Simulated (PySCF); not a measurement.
A mixed set of molecules. Method used: TDDFT CAM-B3LYP/def2-SVPD, vertical, gas phase, core orbitals frozen in the response (PySCF). Geometries: PBE0-D3(BJ)/def2-SVP; one conformer of each isolated species. Triplets are in the Tamm–Dancoff approximation. Relativistic effects are left out although some hold elements past zinc.

Question: Rank by computed LUMO energy, lowest first.
A. `C=N[C@@H]1C[O][GeH2][O]1`
B. `C[C@H]([SiH3])C[SiH3]`
C. `c1ncno1`
D. `FCC1CC1`
E. `C1(C#CC=C)CCC1`
F. `C=C[C@@H]1[C@@H]2C[C@H]3[C@@H]2[C@@H]13`
G. `C/C=C(\C)F`

Answer: C (0.08 eV), E (0.35 eV), A (0.58 eV), B (0.99 eV), F (1.24 eV), G (1.37 eV), D (1.50 eV).

```tsv
SMILES	LUMO (eV)	HOMO (eV)	first f ≥ 0.01 (nm)	f (S1)	gap (eV)	S1 mainly
c1ncon1	0.08	-10.31	172	0.006	10.39	H-1→L (98%)
C=CC#CC1CCC1	0.35	-7.91	228	0.000	8.27	H-1→L (93%)
C=N[C@@H]1C[O][GeH2][O]1	0.58	-8.91	171	0.001	9.49	H→L+1 (84%)
C[C@H]([SiH3])C[SiH3]	0.99	-9.10	156	0.001	10.09	H→L (91%)
C=C[C@@H]1[C@@H]2C[C@H]3[C@@H]2[C@@H]13	1.24	-8.61	174	0.001	9.85	H-1→L (86%)
C/C=C(\C)F	1.37	-8.22	171	0.000	9.59	H→L (92%)
FCC1CC1	1.50	-9.92	143	0.010	11.42	H→L (83%)
```

H and L stand for HOMO and LUMO.

- `c1ncon1`: Löwdin shares by element: HOMO nitrogen 51%, carbon 38%; LUMO carbon 40%, nitrogen 20% or more, oxygen 19% (atoms not listed hold the other 21%).
- `C=CC#CC1CCC1`: Löwdin shares by element: HOMO carbon 84% or more (atoms not listed hold the other 16%); LUMO carbon 78% or more (atoms not listed hold the other 22%).
- `C=N[C@@H]1C[O][GeH2][O]1`: Löwdin shares by element: HOMO nitrogen 52%, carbon 18% or more, oxygen 12% or more (atoms not listed hold the other 19%); LUMO germanium 42%, oxygen 25%, hydrogen 13% or more (atoms not listed hold the other 21%).
- `C[C@H]([SiH3])C[SiH3]`: Löwdin shares by element: HOMO carbon 43% or more, silicon 29% (atoms not listed hold the other 28%); LUMO silicon 38%, carbon 15% or more (atoms not listed hold the other 47%).
- `C=C[C@@H]1[C@@H]2C[C@H]3[C@@H]2[C@@H]13`: Löwdin shares by element: HOMO carbon 79% or more (atoms not listed hold the other 21%); LUMO carbon 58% or more, hydrogen 10% or more (atoms not listed hold the other 32%).
- `C/C=C(\C)F`: Löwdin shares by element: HOMO carbon 72% or more, fluorine 12% (atoms not listed hold the other 16%); LUMO carbon 50% or more, hydrogen 9% or more (atoms not listed hold the other 42%).
- `FCC1CC1`: Löwdin shares by element: HOMO carbon 79% (atoms not listed hold the other 21%); LUMO carbon 44% or more, hydrogen 10% or more (atoms not listed hold the other 47%).

Time and hardware: 7 timed runs behind this (TDDFT CAM-B3LYP/def2-SVPD; inputs of 7 to 18 atoms) took 50 s to 6.2 min of wall time each (median 61 s), on one thread of various AMD EPYC, Arm Neoverse and Intel Xeon processors (where recorded). Some hosts were shared with other jobs.
